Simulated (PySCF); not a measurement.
Predicted microwave data (PBE0/pcSseg-1 in PySCF (dipole) on a GFN2-xTB geometry, gas phase) for one isomer of C6H11FSSi:

```
Rotational constants : A = 1840, B = 887.4, C = 782.0 MHz
Dipole components    : |μa| = 0.15 D, |μb| = 3.09 D, |μc| = 1.01 D
Inertial defect      : -197.90 u·Å²
κ                    : -0.80
```

Question: Which structure is it? (One computed conformer of each.)
A. `[CH3:1][C@@H:2]1[C@@H:3]([F:4])[C@:5]12[CH2:6][CH2:7][SiH2:8][S:9]2` with C1–C2–C3–F4 137°, C2–C3–C5–C6 114°, C3–C5–C6–C7 89°, C5–C6–C7–Si8 44°
B. `[CH2:1]=[CH:2][C@@:3]([CH3:4])([SiH3:5])[C:6](=[S:7])[CH2:8][F:9]` with C1–C2–C3–C4 -2°, C2–C3–C6–S7 149°, C3–C6–C8–F9 -41°
C. `[F:1][CH2:2][C@@H:3]1[CH2:4][C@@:5]12[CH2:6][C@@H:7]2[S:8][SiH3:9]` with F1–C2–C3–C4 151°, C6–C7–S8–Si9 -159°

Answer: A. It is C[C@@H]1[C@@H](F)[C@]12CC[SiH2]S2, an asymmetric top, point group C1. The candidates at the same level (rigid rotor, commonest isotopes):

```csv
SMILES,A (MHz),B (MHz),C (MHz),μa (D),μb (D),μc (D),Δ (u·Å²),point group,rotor
FC[C@@H]1C[C@@]12C[C@@H]2S[SiH3],1520,792.9,639.4,0.82,0.26,1.51,-179.37,C1,asymmetric top
C[C@@H]1[C@@H](F)[C@]12CC[SiH2]S2,1840,887.4,782.0,0.15,3.09,1.01,-197.90,C1,asymmetric top
C=C[C@@](C)([SiH3])C(=S)CF,1235,986.1,864.7,1.58,0.17,0.40,-337.15,C1,asymmetric top
```

`FC[C@@H]1C[C@@]12C[C@@H]2S[SiH3]` has C 18 % too low; `C=C[C@@](C)([SiH3])C(=S)CF` has A 33 % too low. No structure here is proved a minimum.

Cost: 3 timed runs behind this (PBE0/pcSseg-1 NMR shielding; inputs of 20 atoms) needed 58 s to 1.8 min of wall time each, on one thread of Arm Neoverse N1 or Arm Neoverse V1. The hosts were shared with other jobs, which can slow a run.
